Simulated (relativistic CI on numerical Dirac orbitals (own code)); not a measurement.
Lv⁴⁶⁺: sensitivity of the levels to the model

Base calculation: Dirac-Coulomb-Breit CI, KLI orbitals optimised for each configuration, model QED (radiative potential, 1s self-energy scaled to tabulated hydrogen-like ionisation energies up to Z = 110 and extrapolated), unscaled Slater integrals.

CI space (outside the closed core [Kr] 4d10 4f14): 5s2.5p6.5d2, 5s2.5p6.5d.5f, 5s2.5p5.5d3, 5s2.5p6.5d.5g, 5s2.5p6.5d.6s, 5s2.5p5.5d2.5f, 5s.5p6.5d3, 5s2.5p6.5f.6s, 5s2.5p5.5d2.5g, 5s2.5p6.5d.6p, 5s.5p6.5d2.5f, 5s2.5p6.5f.5g, 5s2.5p6.5f2, 5s2.5p5.5f3, 5s2.5p6.6s2, 5s2.5p5.5f.6s2. Double excitations out of closed p, d and f shells are left out; levels of such configurations are missing from the list, as are those of other unlisted configurations, and high levels can miss mixing partners. These lack a partner that the ground configuration has and come out too high: 5s2.5p5.5d2.5g, 5s.5p6.5d2.5f.

The lowest level and the first level of each name with at least 55 % of one term (blank where a level has no safe partner in the second run):

```
              Level  Base (cm⁻¹)  Shift (cm⁻¹)
   5s2.5p6.5d2 3F_2            0             0
   5s2.5p6.5d2 3P_0        66339         +1304
   5s2.5p6.5d2 3F_3       402173           -15
   5s2.5p6.5d2 3P_1       441213         +1604
   5s2.5p6.5d2 1G_4       443175         +1772
   5s2.5p6.5d2 3F_4       827564          +844
   5s2.5p6.5d2 1S_0       921149         -1949
5s2.5p6.5d.5f 3H°_4      2229568              
  5s2.5p5.5d3 3P°_1      2290480              
  5s2.5p5.5d3 3I°_7      2296948
```

At this charge energies of transitions that change n are usually good to better than 1 %, and those within a shell (Δn = 0) to a few per cent.

Task: One thing was changed in a second run, which moved the levels as shown. Which?
A. Breit term removed
B. only the first configuration
C. QED terms removed
D. non-relativistic limit
E. P86 correlation estimate

Result: B. Only the first configuration. With fewer configurations the levels that remain lose their mixing partners.

LS names give the leading component of a level, which can be under half, so a name can repeat, a term be missing and a line seem to break the LS rules.

Cost: of two timed runs behind this, the shorter took 0.15 s of wall time and the longer 2.1 s, on one thread of Arm Neoverse V1 or Intel Xeon Platinum 8488C (Sapphire Rapids). The hosts were shared with other jobs, which can slow a run.
